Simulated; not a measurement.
Species: Ra54+. Configuration: [Ar] 3d10 4s2 4p4. Method: scalar-relativistic Kohn-Sham, r2SCAN, spin-polarised, spherical densities, finite nucleus; open shells are filled with parallel spins first (spin-orbit coupling, left out, can overturn this in heavy ions); meta-GGA in the generalised Kohn-Sham scheme; Fermi nuclear charge, rms radius 5.7211 fm; computed with a radial shooting solver on a logarithmic mesh with Libxc functionals.

Normalised radial functions P(r) = r R(r), r in bohr:

r,3d up,3d down,4s down
0.001029,0.0001,0.0001,0.2963
0.001308,0.0002,0.0002,0.3457
0.001663,0.0003,0.0003,0.3997
0.002097,0.0006,0.0006,0.4547
0.002666,0.0012,0.0012,0.5118
0.003389,0.0022,0.0022,0.5645
0.004274,0.0041,0.0041,0.6043
0.005434,0.0077,0.0077,0.6240
0.006908,0.0144,0.0144,0.6083
0.008711,0.0263,0.0263,0.5442
0.01107,0.0485,0.0485,0.4111
0.01408,0.0881,0.0881,0.1982
0.01775,0.1542,0.1542,-0.0819
0.02257,0.2686,0.2686,-0.4211
0.02869,0.4530,0.4530,-0.7434
0.03618,0.7219,0.7220,-0.9335
0.046,1.1112,1.1114,-0.8724
0.05848,1.6033,1.6036,-0.4533
0.07375,2.1176,2.1179,0.2514
0.09375,2.5624,2.5623,1.0212
0.1192,2.7440,2.7438,1.3617
0.1515,2.5231,2.5235,0.8651
0.1911,1.9450,1.9458,-0.3449
0.2429,1.1806,1.1805,-1.6631
0.3088,0.5364,0.5342,-2.1812
0.3894,0.1768,0.1756,-1.7062
0.495,0.0355,0.0352,-0.8236
0.6293,0.0039,0.0039,-0.2328
0.7936,0.0002,0.0002,-0.0374
1.009,0.0000,0.0000,-0.0026

3d up: eigenvalue -6002.1 eV, 0 radial nodes, <r> = 0.143 bohr, 90 % of the charge inside 0.219 bohr. 3d down: eigenvalue -5999.1 eV, 0 radial nodes, <r> = 0.143 bohr, 90 % of the charge inside 0.219 bohr. 4s down: eigenvalue -3649.9 eV, 3 radial nodes at r = 0.0167, 0.0684, 0.180 bohr, <r> = 0.310 bohr, 90 % of the charge inside 0.438 bohr.

Run time: the run behind this took 0.18 s (wall time) on one thread (processor not recorded).
